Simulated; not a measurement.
Reactions of `N[Si](F)([SiH3])S`.

Program: an electronic-structure code. Geometries: PBE0-D4/def2-TZVP. ΔE: electronic, gas phase. CCSD(T)/CBS adds triple-zeta CCSD(T) − MP2 to the extrapolated MP2 energy (def2 sets, frozen cores). This one scheme is used for every species. Functionals use def2-TZVPP. No spin–orbit coupling; open shells (•) take unrestricted orbitals. For Ge outer-core shells are correlated without core-valence functions, which leaves a few kJ/mol of doubt a bond. Scalar relativity is left out up to krypton. Each species was taken in one conformer, which may not be the lowest.

```csv
reaction,HF/CBS(def2) (kcal/mol),ωB97M-V (kcal/mol),MP2/CBS(def2) (kcal/mol),CCSD(T)/CBS(def2) (kcal/mol)
`N[Si](F)([SiH3])S` + H–F → `N[Si](F)(F)[SiH3]` + H₂S,-27.6,-21.1,-18.4,-20.0
`N[Si](F)([SiH3])S` + H₂ → `N[SiH](F)S` + SiH₄,-14.9,-7.6,-6.5,-6.5
`N[Si](F)([SiH3])S` + `[OH][GeH2][SH]` → `N[SiH](F)S` + `[SiH3][O][GeH2][SH]`,-32.8,-26.1,-27.6,-25.8
`N[Si](F)([SiH3])S` → `N[SiH2]S[SiH2]F`,-14.6,-13.0,-15.5,-12.8
`N[Si](F)([SiH3])S` + `CBN[SiH3]` → `CBN([SiH3])[SiH3]` + `N[SiH](F)S`,-13.5,-11.0,-12.9,-10.9
`N[Si](F)([SiH3])S` + `[CH3][Zn][CH2]F` → `N[Si](F)(F)[SiH3]` + `[CH3][Zn][CH2]S`,-36.4,-33.1,-37.1,-35.4
`N[Si](F)([SiH3])S` → `N[Si]F` + `[SiH3]S`,28.3,30.5,35.6,33.5
`N[Si](F)([SiH3])S` + CH₃OH → `CO[Si](N)(F)[SiH3]` + H₂S,-15.2,-11.5,-10.5,-11.4
`N[Si](F)([SiH3])S` + CH₄ → `C[Si](F)([SiH3])S` + NH₃,18.0,15.6,15.7,15.4
`N[Si](F)([SiH3])S` → `[SH]`• + `N[Si](F)[SiH3]`•,68.5,97.0,101.5,96.8
```

Largest T1 diagnostic: 0.016, for `N[Si](F)[SiH3]`•.

Wall times of runs on species here (2 to 15 atoms): B97M-V/def2-TZVPP single point (15 runs), 0.15 to 12 s each on 2 to 4 threads, plus one NVIDIA H100 GPU for one of the runs; PBE0-D4/def2-TZVP relaxation (23 runs), 0.15 to 87 s each on 2 to 4 threads, plus one NVIDIA H100 GPU for 2 of the runs. They ran on various AMD EPYC, Arm Neoverse and Intel Xeon processors (where recorded). Some hosts and some GPUs were shared, so the times are rough. The program was a development build.
